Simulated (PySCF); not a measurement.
PySCF job for C₂H₉NSi₃, SMILES [SiH3]C#C[SiH2]N[SiH3], B3LYP/def2-TZVP. Geometry: PBE-D3(BJ)/def2-SVP. The structure was generated by enumeration, and PubChem lists no compound with its InChIKey, so it may never have been made. The values are those of a single conformer.

```python
import numpy as np
from pyscf import gto, scf, dft, lo
from pyscf.data import radii
from pyscf.prop.polarizability import rks as pol

mol = gto.M(
    atom='''
    Si    3.45045394   -1.19576647    0.73736572
    C     1.97135922   -0.31028998    0.10103576
    C     0.97492852    0.28403873   -0.33098115
    Si   -0.53999727    1.15475284   -0.93576257
    N    -1.90815376    0.97927471    0.13884077
    Si   -3.09308815   -0.31858875    0.16673126
    H     3.05005617   -2.55458895    1.23850326
    H     4.45919957   -1.34996092   -0.36549577
    H     4.06348540   -0.41332520    1.86445402
    H    -0.91774334    0.56337078   -2.26125503
    H    -0.19456129    2.61082018   -1.06631283
    H    -1.87968251    1.57132578    0.97632658
    H    -2.78590314   -1.40436651    1.16805235
    H    -3.10729633   -0.92234185   -1.20852526
    H    -4.45136378    0.23608485    0.50535819
    ''',
    basis='def2-TZVP',
    charge=0,
    spin=0,
    max_memory=1600,
    verbose=4,
)
mf = dft.RKS(mol, xc='b3lyp').density_fit(auxbasis='def2-universal-jkfit')
mf.grids.level = 3
mf.conv_tol = 1e-10
mf.max_cycle = 100
mf.kernel()
mf.analyze()

# [left out here: the lines that compute and print the populations, bond orders and multipoles]
```

Log of the run:

```
[...]
MO #249 energy= 6.44567938539989   occ= 0
MO #250 energy= 6.57224719684304   occ= 0
MO #251 energy= 6.6397162355066    occ= 0
MO #252 energy= 6.83656242567261   occ= 0
MO #253 energy= 10.983305307086    occ= 0
MO #254 energy= 11.2213826183826   occ= 0
MO #255 energy= 11.6725407899228   occ= 0
MO #256 energy= 22.2877667158093   occ= 0
MO #257 energy= 22.8112229346042   occ= 0
MO #258 energy= 31.84023877269     occ= 0
 ** Mulliken pop on meta-lowdin orthogonal AOs  **
 ** Mulliken pop  **
pop of  0 Si 1s           1.99999
pop of  0 Si 2s           1.99963
pop of  0 Si 3s           1.05555
pop of  0 Si 4s           0.00441
pop of  0 Si 5s           0.00027
pop of  0 Si 2px          1.99985
pop of  0 Si 2py          1.99985
pop of  0 Si 2pz          1.99985
pop of  0 Si 3px          0.72796
pop of  0 Si 3py          0.79921
pop of  0 Si 3pz          0.81881
pop of  0 Si 4px          0.00926
pop of  0 Si 4py          0.00961
pop of  0 Si 4pz          0.00971
pop of  0 Si 5px          0.00132
pop of  0 Si 5py          0.00074
pop of  0 Si 5pz          0.00059
pop of  0 Si 6px          0.00012
pop of  0 Si 6py          0.00008
pop of  0 Si 6pz          0.00007
pop of  0 Si 3dxy         0.00512
pop of  0 Si 3dyz         0.00599
pop of  0 Si 3dz^2        0.00375
pop of  0 Si 3dxz         0.00862
pop of  0 Si 3dx2-y2      0.00607
pop of  0 Si 4dxy         0.00109
pop of  0 Si 4dyz         0.00131
pop of  0 Si 4dz^2        0.00064
pop of  0 Si 4dxz         0.00212
pop of  0 Si 4dx2-y2      0.00129
pop of  0 Si 4f-3         0.00033
pop of  0 Si 4f-2         0.00071
pop of  0 Si 4f-1         0.00014
pop of  0 Si 4f+0         0.00003
pop of  0 Si 4f+1         0.00056
pop of  0 Si 4f+2         0.00060
pop of  0 Si 4f+3         0.00018
pop of  1 C 1s            1.99989
pop of  1 C 2s            1.09118
pop of  1 C 3s            0.00505
pop of  1 C 4s            0.00114
pop of  1 C 5s            0.00021
pop of  1 C 2px           1.11919
pop of  1 C 2py           1.03229
pop of  1 C 2pz           1.00015
pop of  1 C 3px           0.00315
pop of  1 C 3py           0.00243
pop of  1 C 3pz           0.00217
pop of  1 C 4px           0.00166
pop of  1 C 4py           0.00100
pop of  1 C 4pz           0.00082
pop of  1 C 3dxy          0.00212
pop of  1 C 3dyz          0.00045
pop of  1 C 3dz^2         0.00051
pop of  1 C 3dxz          0.00114
pop of  1 C 3dx2-y2       0.00064
pop of  1 C 4dxy          0.00032
pop of  1 C 4dyz          0.00018
pop of  1 C 4dz^2         0.00028
pop of  1 C 4dxz          0.00027
pop of  1 C 4dx2-y2       0.00044
pop of  1 C 4f-3          0.00135
pop of  1 C 4f-2          0.00095
pop of  1 C 4f-1          0.00012
pop of  1 C 4f+0          0.00056
pop of  1 C 4f+1          0.00032
pop of  1 C 4f+2          0.00035
pop of  1 C 4f+3          0.00031
pop of  2 C 1s            1.99989
pop of  2 C 2s            1.11233
pop of  2 C 3s            0.00534
pop of  2 C 4s            0.00163
pop of  2 C 5s            0.00031
pop of  2 C 2px           1.12453
pop of  2 C 2py           1.02128
pop of  2 C 2pz           0.99906
pop of  2 C 3px           0.00299
pop of  2 C 3py           0.00251
pop of  2 C 3pz           0.00244
pop of  2 C 4px           0.00219
pop of  2 C 4py           0.00120
pop of  2 C 4pz           0.00080
pop of  2 C 3dxy          0.00211
pop of  2 C 3dyz          0.00047
pop of  2 C 3dz^2         0.00060
pop of  2 C 3dxz          0.00138
pop of  2 C 3dx2-y2       0.00077
pop of  2 C 4dxy          0.00035
pop of  2 C 4dyz          0.00022
pop of  2 C 4dz^2         0.00023
pop of  2 C 4dxz          0.00037
pop of  2 C 4dx2-y2       0.00043
pop of  2 C 4f-3          0.00140
pop of  2 C 4f-2          0.00093
pop of  2 C 4f-1          0.00011
pop of  2 C 4f+0          0.00059
pop of  2 C 4f+1          0.00032
pop of  2 C 4f+2          0.00038
pop of  2 C 4f+3          0.00028
pop of  3 Si 1s           1.99999
pop of  3 Si 2s           1.99964
pop of  3 Si 3s           0.99437
pop of  3 Si 4s           0.00389
pop of  3 Si 5s           0.00032
pop of  3 Si 2px          1.99985
pop of  3 Si 2py          1.99986
pop of  3 Si 2pz          1.99985
pop of  3 Si 3px          0.61537
pop of  3 Si 3py          0.81205
pop of  3 Si 3pz          0.71596
pop of  3 Si 4px          0.00830
pop of  3 Si 4py          0.00836
pop of  3 Si 4pz          0.00873
pop of  3 Si 5px          0.00214
pop of  3 Si 5py          0.00092
pop of  3 Si 5pz          0.00092
pop of  3 Si 6px          0.00019
pop of  3 Si 6py          0.00009
pop of  3 Si 6pz          0.00011
pop of  3 Si 3dxy         0.00758
pop of  3 Si 3dyz         0.00729
pop of  3 Si 3dz^2        0.01061
pop of  3 Si 3dxz         0.00757
pop of  3 Si 3dx2-y2      0.01028
pop of  3 Si 4dxy         0.00153
pop of  3 Si 4dyz         0.00093
pop of  3 Si 4dz^2        0.00209
pop of  3 Si 4dxz         0.00163
pop of  3 Si 4dx2-y2      0.00247
pop of  3 Si 4f-3         0.00078
pop of  3 Si 4f-2         0.00024
pop of  3 Si 4f-1         0.00040
pop of  3 Si 4f+0         0.00032
pop of  3 Si 4f+1         0.00054
pop of  3 Si 4f+2         0.00042
pop of  3 Si 4f+3         0.00040
pop of  4 N 1s            1.99992
pop of  4 N 2s            1.36403
pop of  4 N 3s            0.00116
pop of  4 N 4s            0.00218
pop of  4 N 5s            0.00017
pop of  4 N 2px           1.50215
pop of  4 N 2py           1.48475
pop of  4 N 2pz           1.40451
pop of  4 N 3px           0.00769
pop of  4 N 3py           0.00904
pop of  4 N 3pz           0.00550
pop of  4 N 4px           0.00132
pop of  4 N 4py           0.00082
pop of  4 N 4pz           0.00068
pop of  4 N 3dxy          0.00158
pop of  4 N 3dyz          0.00082
pop of  4 N 3dz^2         0.00059
pop of  4 N 3dxz          0.00121
pop of  4 N 3dx2-y2       0.00042
pop of  4 N 4dxy          0.00029
pop of  4 N 4dyz          0.00018
pop of  4 N 4dz^2         0.00008
pop of  4 N 4dxz          0.00025
pop of  4 N 4dx2-y2       0.00014
pop of  4 N 4f-3          0.00029
pop of  4 N 4f-2          0.00026
pop of  4 N 4f-1          0.00045
pop of  4 N 4f+0          0.00012
pop of  4 N 4f+1          0.00025
pop of  4 N 4f+2          0.00041
pop of  4 N 4f+3          0.00033
pop of  5 Si 1s           1.99999
pop of  5 Si 2s           1.99964
pop of  5 Si 3s           1.05306
pop of  5 Si 4s           0.00376
pop of  5 Si 5s           0.00025
pop of  5 Si 2px          1.99985
pop of  5 Si 2py          1.99985
pop of  5 Si 2pz          1.99985
pop of  5 Si 3px          0.71029
pop of  5 Si 3py          0.69250
pop of  5 Si 3pz          0.83372
pop of  5 Si 4px          0.00812
pop of  5 Si 4py          0.00935
pop of  5 Si 4pz          0.00887
pop of  5 Si 5px          0.00109
pop of  5 Si 5py          0.00104
pop of  5 Si 5pz          0.00060
pop of  5 Si 6px          0.00011
pop of  5 Si 6py          0.00012
pop of  5 Si 6pz          0.00007
pop of  5 Si 3dxy         0.00778
pop of  5 Si 3dyz         0.00972
pop of  5 Si 3dz^2        0.00679
pop of  5 Si 3dxz         0.00339
pop of  5 Si 3dx2-y2      0.01433
pop of  5 Si 4dxy         0.00141
pop of  5 Si 4dyz         0.00239
pop of  5 Si 4dz^2        0.00154
pop of  5 Si 4dxz         0.00062
pop of  5 Si 4dx2-y2      0.00152
pop of  5 Si 4f-3         0.00058
pop of  5 Si 4f-2         0.00018
pop of  5 Si 4f-1         0.00083
pop of  5 Si 4f+0         0.00030
pop of  5 Si 4f+1         0.00007
pop of  5 Si 4f+2         0.00036
pop of  5 Si 4f+3         0.00042
pop of  6 H 1s            1.08002
pop of  6 H 2s            0.00326
pop of  6 H 3s            0.00064
pop of  6 H 2px           0.00041
pop of  6 H 2py           0.00318
pop of  6 H 2pz           0.00043
pop of  7 H 1s            1.07958
pop of  7 H 2s            0.00328
pop of  7 H 3s            0.00063
pop of  7 H 2px           0.00170
pop of  7 H 2py           0.00006
pop of  7 H 2pz           0.00226
pop of  8 H 1s            1.08088
pop of  8 H 2s            0.00323
pop of  8 H 3s            0.00064
pop of  8 H 2px           0.00063
pop of  8 H 2py           0.00119
pop of  8 H 2pz           0.00219
pop of  9 H 1s            1.09447
pop of  9 H 2s            0.00314
pop of  9 H 3s            0.00071
pop of  9 H 2px           0.00035
pop of  9 H 2py           0.00080
pop of  9 H 2pz           0.00315
pop of  10 H 1s           1.09870
pop of  10 H 2s           0.00331
pop of  10 H 3s           0.00085
pop of  10 H 2px          0.00036
pop of  10 H 2py          0.00384
pop of  10 H 2pz          0.00011
pop of  11 H 1s           0.75265
pop of  11 H 2s           0.00449
pop of  11 H 3s           0.00358
pop of  11 H 2px          0.00066
pop of  11 H 2py          0.00087
pop of  11 H 2pz          0.00076
pop of  12 H 1s           1.11348
pop of  12 H 2s           0.00311
pop of  12 H 3s           0.00142
pop of  12 H 2px          0.00035
pop of  12 H 2py          0.00214
pop of  12 H 2pz          0.00206
pop of  13 H 1s           1.09593
pop of  13 H 2s           0.00273
pop of  13 H 3s           0.00057
pop of  13 H 2px          0.00006
pop of  13 H 2py          0.00066
pop of  13 H 2pz          0.00333
pop of  14 H 1s           1.10369
pop of  14 H 2s           0.00285
pop of  14 H 3s           0.00094
pop of  14 H 2px          0.00323
pop of  14 H 2py          0.00074
pop of  14 H 2pz          0.00026
 [note: PySCF takes these on meta-Lowdin orbitals]
 ** Mulliken atomic charges  **
charge of    0Si =      0.52456
charge of    1C =     -0.27059
charge of    2C =     -0.28744
charge of    3Si =      0.77403
charge of    4N =     -0.79159
charge of    5Si =      0.62563
charge of    6H =     -0.08795
charge of    7H =     -0.08751
charge of    8H =     -0.08878
charge of    9H =     -0.10262
charge of   10H =     -0.10717
charge of   11H =      0.23698
charge of   12H =     -0.12256
charge of   13H =     -0.10328
charge of   14H =     -0.11172
Dipole moment(X, Y, Z, Debye): -0.11046,  0.43568,  0.79903
Mulliken charges [ 0.2815 -0.1395 -0.1728  0.3691 -0.5186  0.332  -0.0388 -0.0386 -0.0403
 -0.0363 -0.0454  0.2146 -0.0594 -0.0497 -0.0579] spin [0. 0. 0. 0. 0. 0. 0. 0. 0. 0. 0. 0. 0. 0. 0.]
lowdin charges [ 0.2867 -0.2038 -0.1765  0.2295 -0.2322  0.1977 -0.0302 -0.0299 -0.0308
 -0.0214 -0.0284  0.1806 -0.053  -0.039  -0.0493] spin [0. 0. 0. 0. 0. 0. 0. 0. 0. 0. 0. 0. 0. 0. 0.]
meta_lowdin charges [ 0.5246 -0.2706 -0.2874  0.774  -0.7916  0.6256 -0.0879 -0.0875 -0.0888
 -0.1026 -0.1072  0.237  -0.1226 -0.1033 -0.1117] spin [0. 0. 0. 0. 0. 0. 0. 0. 0. 0. 0. 0. 0. 0. 0.]
IAO charges [ 0.6689 -0.3217 -0.3368  0.9402 -0.9374  0.7773 -0.1189 -0.1184 -0.1197
 -0.1322 -0.1368  0.2676 -0.1558 -0.1334 -0.1429] spin [0. 0. 0. 0. 0. 0. 0. 0. 0. 0. 0. 0. 0. 0. 0.]
bond order Si1-C2: Mayer 0.968, Wiberg (Lowdin) 1.223
bond order Si1-C3: Mayer 0.100, Wiberg (Lowdin) 0.298
bond order C2-C3: Mayer 2.624, Wiberg (Lowdin) 2.818
bond order C2-Si4: Mayer 0.071, Wiberg (Lowdin) 0.287
bond order C3-Si4: Mayer 0.939, Wiberg (Lowdin) 1.156
bond order Si4-N5: Mayer 1.127, Wiberg (Lowdin) 1.402
bond order Si4-Si6: Mayer 0.059, Wiberg (Lowdin) 0.208
bond order N5-Si6: Mayer 1.070, Wiberg (Lowdin) 1.412
bond order Si1-H7: Mayer 0.942, Wiberg (Lowdin) 0.943
bond order Si1-H8: Mayer 0.943, Wiberg (Lowdin) 0.943
bond order Si1-H9: Mayer 0.942, Wiberg (Lowdin) 0.943
bond order Si4-H10: Mayer 0.953, Wiberg (Lowdin) 0.903
bond order Si4-H11: Mayer 0.945, Wiberg (Lowdin) 0.907
bond order N5-H12: Mayer 0.897, Wiberg (Lowdin) 0.884
bond order Si6-H13: Mayer 0.936, Wiberg (Lowdin) 0.965
bond order Si6-H14: Mayer 0.951, Wiberg (Lowdin) 0.953
bond order Si6-H15: Mayer 0.944, Wiberg (Lowdin) 0.963
dipole / D [-0.1105  0.4357  0.799 ] traceless quadrupole (Buckingham) / D A [[ 1.7240e-01 -3.3282e+00 -5.1560e-01]
 [-3.3282e+00  1.9000e-03  2.0250e+00]
 [-5.1560e-01  2.0250e+00 -1.7430e-01]]
ESP charges [ 0.2432 -0.1346 -0.1409  0.3687 -0.613   0.3707 -0.0365 -0.0407 -0.0418
 -0.0386 -0.0664  0.3536 -0.0818 -0.0526 -0.0892]
Isotropic polarizability 112.29119511
 [note: in bohr^3; the tensor has xx 142.24, yy 100.67, zz 93.96, xy -16.11, xz 9.91, yz -9.81]
```

Self-consistency was reached.

Cost: very roughly 4 core-minutes.
